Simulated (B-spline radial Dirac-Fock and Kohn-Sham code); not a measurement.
## Fr 5p1/2: cross section and angular parameters

System: neutral francium, configuration [Rn] 7s1; threshold 182.0 eV (tabulated edge). Model: Dirac-Hartree-Slater photoionisation with a Latter tail; cross sections with all multipoles, angular parameters from the dipole term and its interference with E2. Program: a B-spline atomic structure program.

For linearly polarised light dσ/dΩ = σ/(4π) [1 + β P₂(cos θ) + (δ + γ cos²θ) sin θ cos φ], with θ from the polarisation vector and φ the angle between the beam and the projection of the electron momentum on the plane normal to the polarisation.

| hν (eV) | σ (kb) | β | γ | δ |
| --- | --- | --- | --- | --- |
| 224 | 139 | 1.311 | 0.630 | -0.051 |
| 251 | 95.8 | 0.844 | 0.603 | -0.040 |
| 276 | 72.0 | 0.498 | 0.451 | -0.018 |
| 303 | 56.4 | 0.224 | 0.274 | 0.006 |
| 326 | 47.7 | 0.072 | 0.147 | 0.024 |
| 600 | 21.2 | 0.517 | 0.185 | 0.052 |
| 735 | 17.6 | 0.839 | 0.366 | 0.035 |
| 800 | 16.2 | 0.955 | 0.426 | 0.029 |
| 846 | 15.4 | 1.025 | 0.458 | 0.024 |
| 1740 | 6.94 | 1.569 | 0.417 | -0.005 |
| 1820 | 6.55 | 1.586 | 0.394 | -0.005 |
| 1930 | 6.07 | 1.606 | 0.363 | -0.006 |
| 2360 | 4.63 | 1.661 | 0.251 | -0.007 |
| 2984.4 | 3.30 | 1.700 | 0.126 | -0.008 |
| 3080 | 3.15 | 1.703 | 0.111 | -0.008 |
| 3150 | ? | ? | ? | ? |
| 4000 | 2.09 | 1.720 | 0.016 | -0.009 |
| 4920 | 1.48 | 1.719 | -0.008 | -0.009 |
| 6000 | 1.04 | 1.709 | 0.021 | -0.009 |
| 6730 | 0.842 | 1.699 | 0.063 | -0.009 |

Task: Give the values at 3150 eV.

Result: σ = 3.04 kb, β = 1.706, γ = 0.100, δ = -0.008.

Values without a named source are computed, but for edge energies of neutral atoms, which are taken from tables.
